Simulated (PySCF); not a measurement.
From one molecule to another.

First species: C4H12N2Si.
SMILES: `C[C@H]1CC[Si]1(N)N`

Second species: C5H13NSi.
InChI=1S/C5H13NSi/c1-5(2,4-6)7-3/h4,6H,7H2,1-3H3/b6-4+

Levels: PBE0/def2-SVPD for dipole moment, HOMO energy, LUMO energy, HOMO–LUMO gap, static isotropic polarisability and electronic spatial extent ⟨r²⟩ about the centre of nuclear charge; TDDFT PBE0/def2-SVPD for lowest singlet excitation; TDA PBE0/def2-SVPD for lowest triplet excitation (Tamm–Dancoff); GFN2-xTB for rotational constant A and rotational constant C. Geometries: GFN2-xTB. Each species is one conformer at its optimised geometry, gas phase, non-relativistic unless stated. Electronic properties by PySCF.

The conformers computed, where there is a choice (atom-mapped SMILES and torsion angles):
- `[CH3:1][C@H:2]1[CH2:3][CH2:4][Si:5]1([NH2:6])[NH2:7]`: H–N6–Si5–C4 90°, H–N6–Si5–C4 -45°, H–N7–Si5–C4 179°, H–N7–Si5–C4 44°
- `[H]/[N:7]=[CH:6]/[C:3]([SiH2:2][CH3:1])([CH3:4])[CH3:5]`: C1–Si2–C3–C4 -54°, Si2–C3–C6–N7 4°

(1) Which of the two has the higher dipole moment, and by how much?

(2) Which has the higher rotational constant A?

(3) Which has the higher static isotropic polarisability?

(4) Which of the two has the higher HOMO energy, and by how much?

(5) Which has the higher rotational constant C?

(6) Which has the higher ⟨r²⟩?

(7) Which has the higher T1 energy?

(8) Which has the higher HOMO–LUMO gap?

## Answers

(1) The second: 2.18 D against 0.58 D, a difference of 1.60 D.

(2) The first: 2.731 GHz against 2.579 GHz, a difference of 0.152 GHz.

(3) The second: 94.8 au against 87.3 au, a difference of 7.5 au.

(4) The first: -6.64 eV against -7.51 eV, a difference of 0.87 eV.

(5) The first: 1.548 GHz against 1.518 GHz, a difference of 0.030 GHz.

(6) The second: 1011 bohr² against 984 bohr², a difference of 27 bohr².

(7) The first: 5.75 eV against 4.49 eV, a difference of 1.26 eV.

(8) The second: 7.24 eV against 7.00 eV, a difference of 0.24 eV.

On the first: S1 lies 1.08 eV below the HOMO–LUMO gap; its leading configuration is HOMO→LUMO, weight 0.98. The polarisability is 12.93 Å³ as a volume (1 au = 0.148185 Å³), or 1.36 au for each of the 64 electrons.

On the second: The polarisability is 14.05 Å³ as a volume (1 au = 0.148185 Å³), or 1.48 au for each of the 64 electrons. The vertical singlet–triplet gap S1 − T1 is 0.80 eV (TDDFT singlet less Tamm–Dancoff triplet; S1: HOMO→LUMO, weight 0.95; T1: HOMO→LUMO, weight 0.90).

Of two timed runs behind this (TDDFT PBE0/def2-SVPD; inputs of 19 to 20 atoms), the shorter took 63 s of wall time and the longer 1.8 min, on one thread of Arm Neoverse N1 or Intel Xeon at 2.7 GHz. The hosts were shared with other jobs.
